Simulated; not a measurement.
Values are calculated unless marked as measured or tabulated.
Species: Rb2+. Configuration: [Ar] 3d9.75 4s2 4p5 5s0.25 (fractional occupations, a model configuration). Level of theory: Dirac Kohn-Sham, OLYP, spin-unpolarised, spherical densities, finite nucleus; open shells fill j = l - 1/2 first; Fermi nuclear charge, rms radius 4.2036 fm (a radial shooting solver on a logarithmic mesh with Libxc functionals).

Normalised radial functions P(r) = r R(r) (large component), r in bohr:

r,4d3/2,4d5/2
0.001358,0.0000,0.0000
0.001811,0.0000,0.0000
0.002415,0.0000,0.0000
0.003221,0.0000,0.0000
0.004296,0.0000,0.0000
0.00573,0.0000,0.0000
0.007642,0.0001,0.0001
0.01019,0.0002,0.0002
0.01349,0.0005,0.0005
0.01799,0.0011,0.0010
0.02399,0.0024,0.0022
0.032,0.0051,0.0048
0.04268,0.0106,0.0101
0.05692,0.0212,0.0204
0.07592,0.0404,0.0393
0.1013,0.0727,0.0711
0.1351,0.1210,0.1189
0.1801,0.1825,0.1803
0.2402,0.2428,0.2409
0.3204,0.2731,0.2724
0.4274,0.2377,0.2390
0.57,0.1141,0.1177
0.7603,-0.0897,-0.0841
1.014,-0.3319,-0.3256
1.342,-0.5415,-0.5361
1.789,-0.6532,-0.6502
2.387,-0.6191,-0.6193
3.183,-0.4834,-0.4859
4.246,-0.2937,-0.2968
5.663,-0.1268,-0.1290
7.553,-0.0338,-0.0346
10.07,-0.0046,-0.0047

4d3/2 (empty): eigenvalue -13.805 eV, 1 radial node at r = 0.677 bohr, <r> = 2.51 bohr, 90 % of the charge inside 3.97 bohr. 4d5/2 (empty): eigenvalue -13.730 eV, 1 radial node at r = 0.682 bohr, <r> = 2.53 bohr, 90 % of the charge inside 3.99 bohr.

Cost: the calculation behind this took 0.17 s on one thread (processor not recorded).
